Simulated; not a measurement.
Reaction (isomerisation): `C[SiH](O)O[SiH3]` → `OC(O)[SiH2][SiH3]`

Program: an electronic-structure code. Geometries: PBE0-D4/def2-TZVP. ΔE: electronic, gas phase. CCSD(T)/CBS adds triple-zeta CCSD(T) − MP2 to the extrapolated MP2 energy (def2 sets, frozen cores). One conformer a species, not always the lowest.

| species | MP2/def2-TZVPP energy (Eh) |
| --- | --- |
| `C[SiH](O)O[SiH3]` | -771.29570 |
| `OC(O)[SiH2][SiH3]` | -771.10456 |

(1) Work out ΔE.

Largest T1 diagnostic among the species: 0.013.

## Answers

(1) ΔE = (-771.10456) − (-771.29570) = 0.19114 Eh = +5.20 eV. CCSD(T)/CBS gives +5.02 eV.

From PBE to PBE0 (25 % exact exchange), in def2-TZVPP and without D4, ΔE moves by +0.23 eV. In def2-TZVPP, CCSD(T) changes the Hartree–Fock value by −0.41 eV (the triples alone add −0.08 eV) and MP2 changes it by −0.15 eV.

Wall times of runs on species here: CCSD(T)/def2-TZVPP single point (2 runs), 6.5 s to 5.5 min each. They ran on 2 to 4 threads of AMD EPYC 7R13 or Arm Neoverse V1, plus one NVIDIA H100 GPU for one of the runs. Shared hosts and GPUs; development build.
